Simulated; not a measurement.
Two isomers of C2H4FNSi: A = `FC1=N[SiH2]C1`, B = `FC1=C[SiH2]N1`.

Calculated with an electronic-structure code (gas phase, PBE0-D4/def2-TZVP geometries, no zero-point term in ΔE). CCSD(T)/CBS is the MP2 limit (def2-TZVPP, def2-QZVPP) plus CCSD(T) − MP2 in def2-TZVPP, frozen cores. Functionals use def2-TZVPP. B3LYP here is the variant with VWN-RPA as its local correlation; programs differ in this.

(1) Which isomer does CCSD(T)/CBS put lower? Give the gap. (Estimate.)

(2) Give E(B) − E(A) in kcal/mol with ωB97M-V, B3LYP, PBE0-D4, BLYP-D4, r2SCAN-D4, B3LYP-D4, B2PLYP. (An estimate is asked.)

(3) Does the order hold for the free energy at 298.15 K (harmonic terms from PBE0-D4)? (Best estimate.)

Largest T1 diagnostic: 0.013.

Answers

(1) The calculation gave: A, by 6.6 kcal/mol.

(2) The program gave: ωB97M-V 7.0, B3LYP 6.4, PBE0-D4 5.9, BLYP-D4 6.5, r2SCAN-D4 5.9, B3LYP-D4 6.3, B2PLYP 6.8. None reverses the order clearly.

(3) The calculation gave: Yes: G(B) − G(A) = +6.9 kcal/mol.

Leaving LDA and LC-ωPBE aside and taking each functional with its dispersion term where it has one, the values, not all of them listed here, spread over 1.8 kcal/mol, from HSE06-D4 to ωB97X-V. LDA lies −2.6 kcal/mol from PBE without D4. At CCSD(T), def2-SVP lies +1.7 kcal/mol from the extrapolated value and def2-TZVPP +0.9 kcal/mol.

Wall-clock times of runs on species here (9 atoms): BLYP-D4/def2-TZVPP single point (2 runs), 2.6 to 3.1 s each; B3LYP-D4/def2-TZVPP single point (2 runs), 6 s each; wB97M-V/def2-TZVPP single point (2 runs), 15 to 16 s each; PBE0-D4/def2-TZVP vibrational analysis (2 runs), 3 min each. They ran on 2 threads of Arm Neoverse V1. The hosts were shared, and the program was a development build.
